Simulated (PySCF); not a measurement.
C7H13GeN.
Geometry (GFN2-xTB, Å), atoms numbered from 1 in this order:
```
atom  x, y, z in Å
C1     2.360    1.383   -1.858
C2     1.873    0.911   -0.870
C3     1.339    0.309    0.320
Ge4    2.126   -1.417    0.986
C5     0.152   -1.488    1.127
N6     0.075   -0.420    0.133
C7    -1.136    0.379    0.183
C8    -1.107    1.468   -0.886
C9    -2.352   -0.521   -0.039
H10    2.767    1.808   -2.727
H11    1.270    1.065    1.123
H12    2.996   -1.470    2.227
H13    2.741   -2.283   -0.076
H14   -0.218   -1.176    2.117
H15   -0.397   -2.377    0.816
H16   -1.231    0.863    1.180
H17   -0.319    2.191   -0.695
H18   -2.059    1.993   -0.904
H19   -0.930    1.020   -1.860
H20   -2.489   -1.217    0.785
H21   -3.250    0.085   -0.125
H22   -2.222   -1.087   -0.958
```

Probes without a nucleus sit at each ring's centroid and 1 Å off its mean plane on both sides; NICS is minus the shielding there, NICSzz its component along the normal. Level: GIAO PBE0/pcSseg-1 (PySCF, non-relativistic, gas phase) on the GFN2-xTB geometry, one conformer. Spin–orbit coupling is left out although an atom past zinc is present.

Ring bond lengths (Å), with Mayer bond orders in brackets: C3–Ge4 2.011 (0.84), Ge4–C5 1.980 (0.93), C5–N6 1.462 (0.92), N6–C3 1.471 (0.95).

What do the NICS probes read (ppm)?

| ring | type | NICS(0) | NICS(1), two faces | NICS(1)zz, two faces | rms pucker (Å) | centre to ring atoms, mean (Å) |
| --- | --- | --- | --- | --- | --- | --- |
| C3–Ge4–C5–N6 | 4-membered ring with Ge and N; formal bonds all single | -5.2 | -1.8 / -2.7 | 4.7 / 4.2 | 0.17 | 1.20 |

What can be read from them?

- C3–Ge4–C5–N6: mean NICS(1)zz 4.5 ppm, deshielded. C3, Ge4, C5 have four or more neighbours, and the NICS criterion for π rings isn't applied.

At the first NICS(1) probe listed for ring C3–Ge4–C5–N6, 1 Å off the ring, what do the in-plane components average?

The isotropic value is a third of the trace: (3 × -1.8 − (4.7))/2 = -5.1 ppm.

What are the shieldings of the ring atoms and their hydrogens in the same run (means over atoms taken as equivalent)?

| atoms | environment | σ isotropic (ppm) |
| --- | --- | --- |
| C3 | sp3 carbon bound to nitrogen | 132.7 |
| Ge4 | germanium bonded to 2 C and 2 H | 1476.5 |
| C5 | sp3 carbon bound to nitrogen | 138.0 |
| N6 | tertiary amine nitrogen | 188.1 |
| H11 | methine hydrogen | 28.07 |
| H12 | Ge–H hydrogen | 26.88 |
| H13 | Ge–H hydrogen | 27.13 |
| H14 | methylene hydrogen | 29.10 |
| H15 | methylene hydrogen | 28.39 |

Cost: the PBE0/pcSseg-1 NMR shielding run behind this (22 atoms in its input) took 69 s (wall time) on one thread of Arm Neoverse V2, with a peak memory of 1.2 GiB. The host was shared, so the time is rough.
